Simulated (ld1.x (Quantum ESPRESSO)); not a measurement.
**Configuration tests for polonium (Po) (TM semilocal)**

ld1.x (Quantum ESPRESSO) 7.5 input, shortened:

```
&input
   title='Po', zed=84., rel=1, dft='PZ', iswitch=3,
   config='[Xe] 4f14 5d10 6s2 6p3 6d-2'
 /
 &inputp
   pseudotype=1, tm=.true., lloc=1,
   nlcc=.true., rcore=0.65
 /
3
6S  1  0   2.00   0.00  1.40  1.40  0.0
6D  3  2  -2.00   0.05  2.10  2.10  0.0
6P  2  1   3.00   0.00  2.40  2.40  0.0
 &test
   configts(1)='6s2 6p3'
 /
```

Energies are relative to the spin-unpolarised reference configuration 6s2 6p3; without spin polarisation the order of configurations can differ from experiment. Spin-polarised rows fill each open shell by Hund’s rule, majority spin first.

Q: Give the all-electron excitation energy and the error of the potential for: 6s2 6p4; 6s2 6p2; 6s2 6p1; 6s2 6p4.3; 6s0 6p6; 6s1 6p4; 6s2 6p0; 6s2 6p3 (spin-polarised); 6s2 6p4 (spin-polarised).

A:

```
   valence configuration  charge  ΔE all-electron (eV)  error AE − PS (meV)
                 6s2 6p4       0                -9.433                 +0.7
                 6s2 6p2      +2                17.285                  -20
                 6s2 6p1      +3                43.159                  -94
               6s2 6p4.3    -0.3               -10.873                  0.0
                 6s0 6p6       0                14.041                 -160
                 6s1 6p4      +1                12.244                  -42
                 6s2 6p0      +4                78.175                 -276
6s2 6p3 (spin-polarised)      +1                -1.210                 +0.4
6s2 6p4 (spin-polarised)       0                -9.875                 +1.9
```

Cost: the calculation behind this took 1.9 s (wall time) on one thread (processor not recorded).
